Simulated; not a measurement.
All-electron atom: Nb in [Kr] 4d4 5s1.

Method: scalar-relativistic Kohn-Sham, LDA (Slater exchange, Perdew-Wang correlation), spin-polarised, spherical densities, point nucleus; open shells are filled with parallel spins first (spin-orbit coupling, left out, can overturn this in heavy ions); computed with a radial shooting solver on a logarithmic mesh with Libxc functionals.

Energy parts (eV):
part                       energy
total                 -103829.015
kinetic                106874.340
electron-nucleus      -250275.155
Hartree                 42692.271
exchange-correlation    -3120.471

Orbitals (lengths in bohr, moments of r in powers of bohr; <r^-3> diverges for s and p1/2; r(90%) holds 90 % of the orbital's charge):
| orbital | occ. | eigenvalue (eV) | <r^-3> | <r> | <r^4> | r(90%) |
|---|---|---|---|---|---|---|
| 1s up | 1 | -18781.26 | - | 0.03613 | 8.017e-06 | 0.0647 |
| 1s down | 1 | -18781.25 | - | 0.03613 | 8.017e-06 | 0.0647 |
| 2s up | 1 | -2627.331 | - | 0.1582 | 0.001499 | 0.244 |
| 2s down | 1 | -2627.016 | - | 0.1582 | 0.001499 | 0.244 |
| 2p up | 3 | -2347.735 | 2343 | 0.1378 | 0.001073 | 0.225 |
| 2p down | 3 | -2347.490 | 2344 | 0.1378 | 0.001073 | 0.225 |
| 3s up | 1 | -437.4004 | - | 0.4441 | 0.07950 | 0.657 |
| 3s down | 1 | -437.1624 | - | 0.4441 | 0.07939 | 0.657 |
| 3p up | 3 | -346.0373 | 383.9 | 0.4465 | 0.08849 | 0.676 |
| 3p down | 3 | -345.7790 | 383.8 | 0.4464 | 0.08829 | 0.676 |
| 3d up | 5 | -196.1989 | 50.51 | 0.4335 | 0.1009 | 0.696 |
| 3d down | 5 | -195.8539 | 50.53 | 0.4332 | 0.1003 | 0.695 |
| 4s up | 1 | -58.7978 | - | 1.161 | 3.588 | 1.70 |
| 4s down | 1 | -56.9853 | - | 1.154 | 3.498 | 1.69 |
| 4p up | 3 | -35.0467 | 52.41 | 1.307 | 6.275 | 1.95 |
| 4p down | 3 | -33.0154 | 53.61 | 1.297 | 6.073 | 1.93 |
| 4d up | 4 | -3.8106 | 2.798 | 2.185 | 83.71 | 3.64 |
| 4d down | 0 | -1.4593 | 2.712 | 2.358 | 169.2 | 4.11 |
| 5s up | 1 | -4.6686 | - | 3.583 | 348.1 | 5.34 |
| 5s down | 0 | -2.7812 | - | 3.999 | 612.8 | 6.14 |
| 5p up | 0 | -1.4672 | 2.862 | 4.957 | 1446 | 7.58 |
| 5p down | 0 | -0.4144 | 1.274 | 6.726 | 6509 | 10.8 |
| 6s up | 0 | -0.0345 | - | 17.68 | 529800 | 31.1 |

The highest occupied level is 4d up at -3.811 eV. Summed over all electrons, <r^2> = 57.77 bohr^2, which gives a Langevin (diamagnetic) susceptibility term of -45.8 x 10^-6 cm^3/mol.

Cost: the calculation behind this needed 0.29 s of wall time on one thread (processor not recorded).
